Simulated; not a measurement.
Trial structure: SnH2, start shape: linear.

```xyz
3

Sn     0.0000     0.0000     0.0000
H      0.0000     0.0000     1.7405
H      0.0000     0.0000    -1.7405
```
Charge 0, spin multiplicity 1.

Level of theory: PBE-D3(BJ)/def2-TZVP with def2 ECPs, restricted as run.

After 4 energy evaluations the energy has fallen by 2.39 kcal/mol and the intended bonds are there, in a shape that is linear. The end point (D∞h): first-order saddle, 1833i cm⁻¹. The lowest imaginary mode moves mainly H2, H3. The symmetry of the start probably held the run here.
Pushed off the saddle, the structure relaxes by a further 71.9 kcal/mol and now the bonds are those of the previous point, in a shape that is bent, 90° (now against before: H–Sn 1.79 against 1.65 Å; sorted bond angles differing by up to 90°). The end point (C2v): minimum.

Final distances Sn1–H2 1.791 Å, Sn1–H3 1.791 Å; angles at Sn1 90°.

At the first point: This linear structure has bending modes that are not degenerate, as happens for one component of a Π or Δ state; one real determinant describes such a state only in part, and the triplet of the same configuration is expected lower. At the first point: The multiplicity was held at 1; other spin states were not compared, and one may lie lower. Bonds are judged by distance (1.2 times the sum of covalent radii, 1.32 for bridging hydrogen, 1.5 where pieces are held stiffly; atoms across a flat four-ring of two O, N, S or halogen bridges, and doubly bridged s-block atoms, are not joined).
